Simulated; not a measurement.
Reactions of `F[SiH2][SbH2]`.

Calculated with an electronic-structure code (gas phase, PBE0-D4/def2-TZVP geometries, no zero-point term in ΔE). CCSD(T)/CBS is the MP2 limit (def2-TZVPP, def2-QZVPP) plus CCSD(T) − MP2 in def2-TZVPP, frozen cores. This one scheme is used for every species. DFT in def2-TZVPP. Elements past krypton have def2 core potentials. For Sb, Te outer-core shells are correlated without core-valence functions, which leaves a few kJ/mol of doubt a bond. One conformer a species, not always the lowest.

```tsv
reaction	MP2/CBS(def2) (kcal/mol)	PBE-D4 (kcal/mol)	HF/CBS(def2) (kcal/mol)	CCSD(T)/CBS(def2) (kcal/mol)
`F[SiH2][SbH2]` → stibine + `F[SiH]`	60.5	55.4	50.9	55.5
`F[SiH2][SbH2]` + `CCC[TeH]` → `CC[SiH2][SbH2]` + `FC[TeH]`	47.8	39.4	47.8	45.5
`F[SiH2][SbH2]` + `OC(O)(O)O` → `OC(O)(O)[SiH2]F` + `[OH][SbH2]`	10.3	11.6	14.4	10.8
`F[SiH2][SbH2]` + `NCCS` → `NCC[SiH2]F` + `[SH][SbH2]`	-14.9	-12.9	-17.2	-14.7
```

Largest T1 diagnostic: 0.015, for `F[SiH]`.

Wall times of runs on species here: CCSD(T)/def2-TZVPP single point (12 runs), 0.75 s to 4.6 min each. They ran on 2 to 4 threads of various AMD EPYC, Arm Neoverse and Intel Xeon processors (where recorded). Some shared hosts; development build.
